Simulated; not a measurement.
Ideal-gas functions of `[OH][AlH][SbH][Cl]` at 400 K and 1 bar, from a frequency run at PBE0-D4/def2-TZVP.

Molar mass 203.22 g/mol, point group C1 (symmetry number 1), electronic degeneracy 1, moments of inertia 188.159, 315.907, 497.709 u Å². Harmonic wavenumbers (cm⁻¹, unscaled): 57, 90, 159, 272, 335, 344, 474, 521, 594, 613, 728, 866, 1924, 1942, 3897.

Use S(trans) = R[1.5 ln M + 2.5 ln T − 1.1517]; rotational temperatures θ = 24.2544 K / I; S(rot) = R[ln(√π/σ · √(T³/θAθBθC)) + 1.5]; for each mode x = 1.438777 ν̃/T, S = R[x/(eˣ − 1) − ln(1 − e⁻ˣ)] and H = RT x/(eˣ − 1); 1 cm⁻¹ = 0.0119627 kJ/mol; R = 8.31446 J/(mol·K).

**Question.** By hand: the entropy, in J/(mol·K).

**Answer.** Translation 181.2. Rotation: θ = 0.1289, 0.0768, 0.0487 K, giving 123.7. Vibration, mode by mode: 21.50, 17.73, 13.07, 8.82, 7.25, 7.05, 4.82, 4.21, 3.42, 3.24, 2.34, 1.58, 0.07, 0.06, 0.00, in all 95.2. Electronic 0.0. Sum 400.1 J/(mol·K).

**Question.** By hand: H − E and G − E in kJ/mol, counted from the electronic energy.

**Answer.** Zero-point energy ½ × 12816 × 0.0119627 = 76.7; thermal vibration 19.1; translation, rotation and pV give 4 RT = 13.3. H − E = 109.1 kJ/mol, and G − E = 109.1 − 400 × 400.1/1000 = -50.9 kJ/mol.

Vibration gives 24 % of the entropy, 39.2 J/(mol·K) of it from the modes under 150 cm⁻¹: soft modes count most, and the harmonic formula is weakest for them. The sum counts one conformer and one mirror image; others add a mixing term.

Wall-clock times of runs on this molecule (7 atoms): PBE0-D4/def2-TZVP relaxation, 69 s; PBE0-D4/def2-TZVP vibrational analysis, 2.8 min. They ran on 2 threads of Arm Neoverse V1. The hosts were shared, so the times are rough. The program was a development build.
